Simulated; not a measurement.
Total energies of C4H3NO2, SMILES `O=C1C=CC(=O)N1`.

Z-matrix (Å, degrees):
```
C
C 1 1.496
N 1 1.385 2 105.3
O 1 1.201 2 128.3 3 180.0
C 2 1.328 1 108.8 3 0.0
H 2 1.080 1 121.8 3 -180.0
C 3 1.385 1 111.7 2 0.0
H 3 1.006 1 124.1 2 -180.0
H 5 1.080 2 129.4 1 180.0
O 7 1.201 3 126.4 1 -180.0
```

The species carries charge 0 and has multiplicity 1. Geometry: relaxed with PBE0-D4/def2-TZVP. Basis def2-TZVPP.

RPA on PBE orbitals: Hartree–Fock energy of these orbitals -357.47063 Eh, correlation -1.93492 Eh (frozen core).

| functional | energy without D4 (Eh) | D4 term (kJ/mol) |
| --- | --- | --- |
| B97M-V | -359.53752 | – |
| PBE0 | -359.18123 | -19.6 |

(1) Give the same for LDA (SPW92), PBE, revPBE, BLYP, r2SCAN, B3LYP, r2SCANh, r2SCAN0, HSE06 (plane-wave form), BHLYP, CAM-B3LYP, LC-ωPBE, ωB97X-V, ωB97M-V, B2PLYP, PBE-QIDH. (Best estimate.)

B3LYP takes the VWN-RPA correlation (the form of Gaussian; ORCA's B3LYP/G). HSE06 is the plane-wave form, built on full-range PBE exchange. The double hybrids freeze the cores in their second-order part.

## Answers

(1) The calculation gave: 
```tsv
functional	energy without D4 (Eh)	D4 term (kJ/mol)
LDA (SPW92)	-356.68810	–
PBE	-359.18012	-23.5
revPBE	-359.48439	-81.6
BLYP	-359.49836	-53.3
r2SCAN	-359.39584	-5.8
B3LYP	-359.58223	-37.8
r2SCANh	-359.37292	-6.1
r2SCAN0	-359.34039	-6.7
HSE06 (plane-wave form)	-359.16408	-18.1
BHLYP	-359.38060	-26.2
CAM-B3LYP	-359.42889	-19.5
LC-ωPBE	-359.34039	–
ωB97X-V	-359.46945	–
ωB97M-V	-359.47563	–
B2PLYP	-359.31591	–
PBE-QIDH	-359.11915	–
```

LC-ωPBE has ω = 0.4 bohr⁻¹.

Wall times of runs on this molecule (10 atoms): PBE0-D4/def2-TZVPP single point, 2.9 s; wB97X-V/def2-TZVPP single point, 7 s; B97M-V/def2-TZVPP single point, 8.5 s; wB97M-V/def2-TZVPP single point, 11 s; PBE0-D4/def2-TZVP relaxation, 22 s; PBE0-D4/def2-TZVP vibrational analysis, 2.9 min. They ran on 4 threads of Arm Neoverse V2. The hosts were shared, and the program was a development build.
